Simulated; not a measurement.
Reactions of CH$_{4}$B$_{2}$O$_{2}$ (`BOB1CO1`).

Isolated molecules relaxed with PBE0-D4/def2-TZVP; ΔE leaves out vibrations. CCSD(T)/CBS adds triple-zeta CCSD(T) − MP2 to the extrapolated MP2 energy (def2 sets, frozen cores). This one scheme is used for every species. def2 core potentials past Kr. For Ge, In, Se outer-core shells are correlated without core-valence functions, which leaves a few kJ/mol of doubt a bond. Scalar relativity is left out up to krypton. Each species was taken in one conformer, which may not be the lowest. Close contacts that the SMILES don't draw, and that count in the energies: S···B 2.10 Å in `BC([SiH3])=S`.

**Question.** Order these by ΔE at CCSD(T)/CBS, lowest first. (Estimate.)
A. `BOB1CO1` + `[F][GeH2][InH2]` → `[InH2][B]1CO1` + `B[O][GeH2][F]`
B. `BOB1CO1` + H₂Se → `B[SeH]` + `OB1CO1`
C. `BOB1CO1` + `[SiH3]N[SiH3]` → `BN([SiH3])[SiH3]` + `OB1CO1`
D. `BOB1CO1` + `C=C(O)[SiH3]` → `BOC(=C)[SiH3]` + `OB1CO1`
E. `BOB1CO1` + `C=C([SiH3])S` → `BSC(=C)[SiH3]` + `OB1CO1`
F. `BOB1CO1` + `[SiH3]C=S` → `BC([SiH3])=S` + `OB1CO1`

**Answer.** D (-24.9 kJ/mol), C (-8.8 kJ/mol), E (+9.4 kJ/mol), B (+23.0 kJ/mol), F (+72.5 kJ/mol), A (+85.1 kJ/mol).

Largest T1 diagnostic: 0.020, for `BC([SiH3])=S`.

Wall-clock times of runs on species here (3 to 12 atoms): PBE0-D4/def2-TZVP relaxation (15 runs), 3.7 s to 3.1 min each; PBE0-D4/def2-TZVP vibrational analysis (13 runs), 4.5 s to 3.5 min each. They ran on 2 to 4 threads of various AMD EPYC, Arm Neoverse and Intel Xeon processors (where recorded). Some hosts were shared, and the program was a development build.
